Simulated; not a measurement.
Am91+, 4 electrons, occupied as [He] 2s2.

All-electron calculation, Dirac Kohn-Sham, relativistic LDA (MacDonald-Vosko exchange, VWN5 correlation), spin-unpolarised, spherical densities, finite nucleus; Fermi nuclear charge, rms radius 5.9048 fm. Program: a radial shooting solver on a logarithmic mesh with Libxc functionals.

Energy parts (hartree):
total: -12944.3356
kinetic: 17900.7378
electron-nucleus: -31085.3441
Hartree: 285.9702
exchange-correlation: -45.6995

Orbitals (lengths in bohr, moments of r in powers of bohr; r(90%) holds 90 % of the orbital's charge):
1s1/2: occ. 2; eigenvalue (hartree) -5049.203; <1/r> 129.4; r(90%) 0.0242; <r^2> 0.0002396; <r^4> 1.651e-07
2s1/2: occ. 2; eigenvalue (hartree) -1280.600; <1/r> 34.34; r(90%) 0.0823; <r^2> 0.003276; <r^4> 0.00001896

The highest occupied level is 2s1/2 at -34847 eV. The electron density at the nucleus is 7.326e+06 e/bohr^3. Summed over all electrons, <r^2> = 0.007031 bohr^2, which gives a Langevin (diamagnetic) susceptibility term of -0.00557 x 10^-6 cm^3/mol. The density falls to 0.001 e/bohr^3 at r = 0.22 bohr. For comparison, the ionisation energy in NIST's Atomic Spectra Database is 35100 eV (theoretical). In exact Kohn-Sham theory the highest level is minus the ionisation energy; the functional's error, spin-orbit coupling or QED terms that a run lacks, the filling of open shells and the uncertainty of a tabulated value can all part the two.

Timing: the calculation behind this took 0.02 s (wall time) on one thread (processor not recorded).
